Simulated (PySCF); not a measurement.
## Levels of Lr⁷⁴⁺ from EOM-EA-GCCSD

Reference: closed-shell Lr⁷⁵⁺, [Ar] 3d10; one electron is added. Calculated with PySCF 2.14, two-component X2C-1e with screened spin-orbit coupling, an even-tempered Gaussian basis (17 s from 10 bohr⁻², ratio 2.6; 15 p from 13 bohr⁻², ratio 2.6; 10 d from 13 bohr⁻², ratio 2.6; 5 f from 14 bohr⁻², ratio 2.8); frozen [Ar]; the 94 highest virtual spinors dropped; of the others 70 kept and the rest restored at second order. No Breit or QED terms. Binding energies in eV.

| level | Koopmans | second order | EOM-CCSD |
| --- | --- | --- | --- |
| 4s1/2 | 6389.1 | 6390.8 | 6390.8 |
| 4p1/2 | 6206.0 | 6207.8 | 6207.8 |
| 4p3/2 | 5584.9 | 5586.3 | 5586.3 |

Electric-dipole lines between these computed levels:

| lower | upper | ΔE (eV) | vacuum wavelength (nm) |
| --- | --- | --- | --- |
| 4s1/2 | 4p1/2 | 182.95 | 6.777 |
| 4s1/2 | 4p3/2 | 804.46 | 1.541 |

For comparison, the ionisation energy of Lr⁷⁴⁺ is 6390 ± 90 eV (theoretical estimate listed by NIST; NIST Atomic Spectra Database, ionization energies).

Timing: the PySCF run behind this took 11 s of wall time on one thread of Arm Neoverse V2. The host was shared, so the time is rough. Work shared with other runs, such as the integrals, isn't counted.
